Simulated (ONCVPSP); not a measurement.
**PBE ONCV dataset for Ra (Z = 88), scalar-relativistic all-electron reference.**

```json
{
 "Element": "radium (Ra)",
 "Generator": "ONCVPSP 4.0.1",
 "Type": "optimised norm-conserving Vanderbilt (ONCV)",
 "Functional": "PBE",
 "Relativity": "scalar-relativistic",
 "Frozen core": "[Rn]",
 "Valence charge": "2",
 "Reference configuration": "7s2",
 "Partial waves": "7s: rc 3.05 bohr, ncon 5, nbas 9, qcut 2.4 1/bohr, 3 projectors, debl 0.5 Ha; p scattering state at 0.18 Ha: rc 2.80 bohr, ncon 5, nbas 9, qcut 2.9 1/bohr, 2 projectors, debl 2 Ha; d scattering state at 0.11 Ha: rc 2.35 bohr, ncon 4, nbas 7, qcut 4.9 1/bohr, local",
 "Local potential": "the d channel",
 "Core correction": "Teter function, fcfact 5.5, rcfact 1.6"
}
```

**Question.** Does this generation succeed?

**Answer.** No. ONCVPSP 4.0.1 stopped with "optimize: ERROR ps0norm > uunorm, code will stop": the continuity conditions at rc already need more norm inside rc than the all-electron wave has, so norm conservation cannot be met. It happened in the s channel.

The ONCVPSP run behind this lasted 0.4 s of wall time on one thread (processor not recorded).
